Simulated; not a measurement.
Reaction (homolysis of the C–Si bond): `FC([SiH3])Br` → `F[CH]Br`• + `[SiH3]`•

Gas-phase electronic energies from the program, PBE0-D4/def2-TZVP geometries. CCSD(T)/CBS is the MP2 limit (def2-TZVPP, def2-QZVPP) plus CCSD(T) − MP2 in def2-TZVPP, frozen cores. This one scheme is used for every species. Functionals use def2-TZVPP. B3LYP here is the variant with VWN-RPA as its local correlation; programs differ in this. Open shells (•) are unrestricted, without spin–orbit coupling. For Br outer-core shells are correlated without core-valence functions, which leaves a few kJ/mol of doubt a bond. Scalar relativity is left out up to krypton.

```tsv
level	ΔE (eV)	difference from CCSD(T)/CBS
r2SCAN-D4	3.32	-0.40
PBE0-D4	3.46	-0.26
B3LYP-D4	3.45	-0.27
ωB97X-V	3.65	-0.07
ωB97M-V	3.71	-0.01
B2PLYP	3.47	-0.25
r2SCAN	3.30	-0.42
PBE0	3.38	-0.34
CCSD(T)/def2-TZVPP	3.57	-0.15
MP2/CBS(def2)	3.87	0.15
CCSD(T)/CBS	3.72	0
```

Largest T1 diagnostic among the species: 0.015.

In def2-TZVPP, CCSD(T) changes the Hartree–Fock value by +1.03 eV (the triples alone add +0.08 eV) and MP2 changes it by +1.17 eV; breaking electron pairs costs correlation energy, which Hartree–Fock lacks. The D4 term adds +0.13 eV with B3LYP and +0.07 eV with PBE0; it sums over pairs of atoms, weighted by their polarisabilities, and B3LYP, whose exchange is more repulsive, gets the larger term.

CCSD(T)/CBS has its own doubt, a few kJ/mol and more with outer-core shells, so smaller differences from it don't rank the levels.

Wall times of runs on species here (4 to 8 atoms): PBE0-D4/def2-TZVPP single point (3 runs), 0.6 to 2.6 s each on 2 to 4 threads; B97M-V/def2-TZVPP single point (2 runs), 2 to 5.5 s each on 2 threads; PBE0-D4/def2-TZVP relaxation (3 runs), 2 to 22 s each on 2 to 4 threads; CCSD(T)/def2-TZVPP single point (3 runs), 2.5 to 94 s each on 2 to 4 threads. They ran on AMD EPYC 7R13 or Arm Neoverse V1 (where recorded). Some hosts were shared, and the program was a development build.
